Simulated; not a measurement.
Input:
A basis named .json is the Basis Set Exchange file of that set.

Input:
```yaml
crystal:
  periodic: [false, false, false]
  atoms:
    - {symbol: C, position_ang: [-2.42378440, 0.00527456, 0.16041090]}
    - {symbol: C, position_ang: [-1.07798555, 0.30311103, 0.19688414]}
    - {symbol: C, position_ang: [0.02692804, -0.53967825, 0.33311347]}
    - {symbol: Cl, position_ang: [1.62681265, 0.10845838, -0.28493447]}
    - {symbol: H, position_ang: [-3.16491006, 0.78839470, 0.26682218]}
    - {symbol: H, position_ang: [-2.78352010, -1.01914476, 0.18235962]}
    - {symbol: H, position_ang: [-0.82792627, 1.36565531, 0.17773636]}
    - {symbol: H, position_ang: [-0.03040735, -1.59094188, 0.07451663]}
basis:
  gaussian:
    orbitals: cc-pV_Q+d_Z.json
    fitting: {mean_field: def2-universal-jkfit, correlation: cc-pVQZ-RIFIT.json}
total_charge: -1
magnetization: {spin_polarized: false}
correlation: {method: mp2, electrons: outside_noble_gas}
```

### Question
What final total energy does it print?

### Answer
-576.18178 Eh (RI-MP2/cc-pV(Q+d)Z). The basis has 349 functions.

It need not be the lowest isomer of its formula. Whether it binds its extra electron was not tested at this geometry.
